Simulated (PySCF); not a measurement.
# A small calculation by hand: entropy of an ideal gas

BH₂F, SMILES BF.

Geometry: PBE0-D3(BJ)/def2-TZVPD.

PBE0-D3(BJ)/def2-TZVPD in PySCF gives the harmonic wavenumbers 1014, 1077, 1178, 1358, 2573, 2677 cm⁻¹ and the rotational temperatures 10.7222, 1.5503, 1.3545 K. The molar mass is 31.82 g/mol, the symmetry number 2, the spin multiplicity 1.

Problem. Work out the entropy at 298.15 K and 1 atm in the rigid-rotor, harmonic-oscillator model.

Solution. 
Translation (Sackur–Tetrode at 1 atm): S = R[1.5 ln M + 2.5 ln T − 1.16487] = 151.9 J/(mol K).
Rotation: q = (√π/σ) T^1.5/√(θA θB θC) = 962, S = R[ln q + 3/2] = 69.6 J/(mol K).
Vibration: with u = 1.4388 ν/T, each mode gives R[u/(e^u − 1) − ln(1 − e^−u)]:
```
ν (cm⁻¹)  modes     u  S (J/(mol K))
--------  -----  ----  -------------
1014          1  4.89           0.37
1077          1  5.20           0.29
1178          1  5.68           0.19
1358          1  6.55           0.09
```
The stiffer modes add less than 0.005 each. Sum 0.9 J/(mol K).
Spin: R ln 1 = 0.0 J/(mol K).
Total 222.4 J/(mol K); the program's own thermochemistry gives 222.4. Translation makes up 68 % and vibration 0 %. Anharmonicity, hindered rotation and orbital degeneracy are left out.
